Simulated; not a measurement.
A geometry optimisation was started from the structure below. GaH(CH3)2, start shape: T-shaped, trans C/C.

```xyz
10

Ga    -0.1475     0.0000     0.0000
C     -0.1475     0.0000     1.9087
H     -1.1750     0.0000     2.2725
H      0.3663    -0.8898     2.2725
H      0.3663     0.8898     2.2725
C     -0.1475     0.0000    -1.9087
H      0.8800     0.0000    -2.2725
H     -0.6612    -0.8898    -2.2725
H     -0.6612     0.8898    -2.2725
H      1.3274     0.0000     0.0000
```
Charge 0, spin multiplicity 1.

### Question
Does this structure survive relaxation with PBE/def2-TZVP, restricted as run, and what comes out?

### Answer
After 10 energy evaluations the energy has fallen by 37.9 kcal/mol and the intended bonds are there, in a shape that is trigonal planar. The end point (Cs): probably a shallow saddle point (38i cm⁻¹; another run reaches a lower structure with the same bonds).

Final geometry:
```xyz
10

Ga     0.7390     0.0000    -0.0030
C     -0.2542     0.0000     1.7159
H     -1.3433     0.0000     1.5787
H      0.0259    -0.8825     2.3116
H      0.0259     0.8825     2.3116
C     -0.2225     0.0000    -1.7393
H      0.4554     0.0000    -2.6019
H     -0.8768    -0.8831    -1.8054
H     -0.8768     0.8831    -1.8054
H      2.3276     0.0000     0.0374
```

Bonds are judged by distance (1.2 times the sum of covalent radii, 1.32 for bridging hydrogen, 1.5 where pieces are held stiffly; atoms across a flat four-ring of two O, N, S or halogen bridges, and doubly bridged s-block atoms, are not joined).
